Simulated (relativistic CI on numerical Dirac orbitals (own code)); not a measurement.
Lr⁷⁸⁺: q coefficients and field-shift factors

These numbers are calculated, not measured: Dirac-Coulomb-Breit CI, separate exchange-only KLI orbitals for each configuration, derivatives by finite differences, unscaled Slater integrals, QED left out (own radial code, finite nucleus).

CI space (outside the closed core [Ne]): 3s2.3p6.3d7, 3s2.3p5.3d8, 3s2.3p4.3d9, 3s.3p6.3d8, 3p6.3d9, 3s.3p5.3d9, 3s2.3p6.3d6.4s, 3s2.3p6.3d6.4p. Levels of other configurations are missing.

With x = (α/α₀)² − 1 an excitation energy changes as ω = ω₀ + qx; K = 2q/ω₀ is the relative enhancement. Terms are leading LS components, so labels can repeat. The field-shift factor is F = δν/δ⟨r²⟩ for the transition from the lowest level.

Lowest level 3s2.3p6.3d7 4F_9/2.

```tsv
Level	ω₀ (cm⁻¹)	q (cm⁻¹)	F (GHz/fm²)
3s2.3p6.3d7 2P_3/2	172660	31410	1.27
3s2.3p6.3d7 2D_5/2	276437	43330	10
3s2.3p6.3d7 4F_7/2	2621524	2.777e+06	398
3s2.3p6.3d7 4F_9/2	2685236	2.751e+06	398
3s2.3p6.3d7 4P_3/2	2755270	2.798e+06	402
3s2.3p6.3d7 2H_11/2	2781356	2.733e+06	401
3s2.3p6.3d7 4P_5/2	2785770	2.795e+06	401
3s2.3p6.3d7 2P_1/2	2791197	2.79e+06	396
3s2.3p6.3d7 2F_7/2	2896028	2.772e+06	403
3s2.3p6.3d7 2F_5/2	2941007	2.779e+06	404
3s2.3p6.3d7 2D_3/2	3188127	2.808e+06	415
3s2.3p6.3d7 4F_5/2	5322168	5.553e+06	796
3s2.3p6.3d7 4P_3/2	5384794	5.566e+06	795
```

At this charge energies of transitions that change n are usually good to better than 1 %, and those within a shell (Δn = 0) to a few per cent.

(1) Which transition from the lowest level has the largest |K|?

Answers

(1) 3s2.3p6.3d7 4F_7/2 at 2621524 cm⁻¹, K = 2.12.
